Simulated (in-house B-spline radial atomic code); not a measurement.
## Binding energies in Fl

NIST's tabulated ground configuration is [Rn] 5f14 6d10 7s2 7p2; each binding energy is the energy of the ion with one electron taken from that subshell, relaxed, less that of the parent. Method: Dirac-Hartree-Fock, average of configuration, Fermi nucleus of rms radius 6.10357 fm. Calculated with a radial B-spline atomic code at the basis-set limit. Energies include first-order Breit, QED and recoil terms.

| subshell | X-ray name | binding energy (eV) | -ε (eV) | relaxation (eV) |
| --- | --- | --- | --- | --- |
| 3d3/2 | M4 | 6982.4 | 7050.1 | 48.0 |
| 3d5/2 | M5 | 6503.6 | 6563.3 | 46.0 |
| 4s | N1 | 3280.7 | 3321.9 | 25.7 |
| 4d3/2 | N4 | 1786.6 | 1813.5 | 23.3 |
| 4d5/2 | N5 | 1654.2 | 1678.7 | 22.3 |
| 4f5/2 | N6 | 1128.1 | 1152.5 | 24.1 |
| 4f7/2 | N7 | 1089.9 | 1113.1 | 23.6 |
| 5s | O1 | 884.2 | 901.4 | 13.0 |
| 5d3/2 | O4 | 353.8 | 364.4 | 10.1 |
| 5d5/2 | O5 | 319.8 | 329.5 | 9.6 |
| 6s | P1 | 176.5 | 182.8 | 5.3 |
| 5f5/2 | - | 110 | 118.2 | 8.5 |
| 5f7/2 | - | 102.8 | 110.5 | 8.2 |
| 6d3/2 | - | 23.42 | 26.01 | 2.63 |
| 6d5/2 | - | 19.32 | 21.56 | 2.31 |
| 7s | - | 18.47 | 19.64 | 1.06 |
| 7p | - | 6.23 | 6.57 | 0.32 |

Relaxation = -ε minus the binding energy without Breit, QED and recoil terms.

Emission lines follow as differences of binding energies, with λ = 12398.42 eV·Å / E:

```csv
line,holes,energy (eV),wavelength (Å)
M5-N7,3d5/2 → 4f7/2,5413.7,2.2902
M4-N6,3d3/2 → 4f5/2,5854.3,2.1178
```

(1) What does it cost to remove both a 4f5/2 and a 5d3/2 electron?

(2) What does it cost to remove both a 4s and a 5f5/2 electron?

(3) What does it cost to remove both a 5f5/2 and a 7s electron?

Results:

(1) 1509.2 eV, which is 27.31 eV more than the two single binding energies together.

(2) 3415.1 eV, which is 24.37 eV more than the two single binding energies together.

(3) 138.97 eV, which is 10.47 eV more than the two single binding energies together.

Timing: 36 timed runs behind this took 2 to 2.4 s of wall time each (median 2.2 s), on one thread (processor not recorded).
